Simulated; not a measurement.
Geometry optimisation, RKS PBE0-D4/6-31G*.

Input:

```yaml
crystal:
  periodic: [false, false, false]
  atoms:
    - { symbol: F, position_ang: [-1.5126, -1.4416, 0.1891] }
    - { symbol: C, position_ang: [-1.4314, -0.0858, 0.4599] }
    - { symbol: Cl, position_ang: [-2.8061, 0.7621, 1.1162] }
    - { symbol: C, position_ang: [-0.2009, 0.5591, 0.2228] }
    - { symbol: Si, position_ang: [0.12489, 2.26055, 0.60083] }
    - { symbol: H, position_ang: [0.59307, -0.06776, -0.16647] }
    - { symbol: H, position_ang: [1.54883, 2.54834, 0.20214] }
    - { symbol: H, position_ang: [-0.71854, 3.15936, -0.2263] }
    - { symbol: H, position_ang: [-0.04693, 2.53554, 1.98279] }
basis:
  gaussian: { orbitals: "6-31G*" }
hamiltonian:
  xc: pbe0
  dispersion: d4
relax:
  f_tol: 0.015
  max_steps: 40
```

Launched with:

```bash
$ dft run input.yaml --threads 1 --pin off --max-ram 2048MiB --backend cpu --events-out ev --progress --plain --runs-dir out
```

Where does it end, and by what steps?

It converged. After 6 steps the energy has fallen by 0.536 eV; F1 moved furthest, 0.11 Å.

| step | energy less start (eV) | largest force component (eV/Å) | accepted |
| --- | --- | --- | --- |
| 0 | 0.0000 | 3.789 | yes |
| 1 | -0.4450 | 1.324 | yes |
| 2 | -0.4206 | 1.578 | no |
| 3 | -0.5336 | 0.150 | yes |
| 4 | -0.5353 | 0.043 | yes |
| 5 | -0.5355 | 0.026 | yes |
| 6 | -0.5356 | 0.005 | yes |

```xyz
9
Properties=species:S:1:pos:R:3
F -1.598 -1.376 0.194
C -1.368 -0.097 0.449
Cl -2.771 0.671 1.093
C -0.203 0.502 0.231
Si 0.146 2.301 0.581
H 0.572 -0.141 -0.182
H 1.563 2.566 0.213
H -0.740 3.188 -0.222
H -0.050 2.616 2.023
```

Whether the end is a true minimum wasn't checked by a vibrational analysis.

Time of the run: 120 s on 1 CPU thread of a shared host.
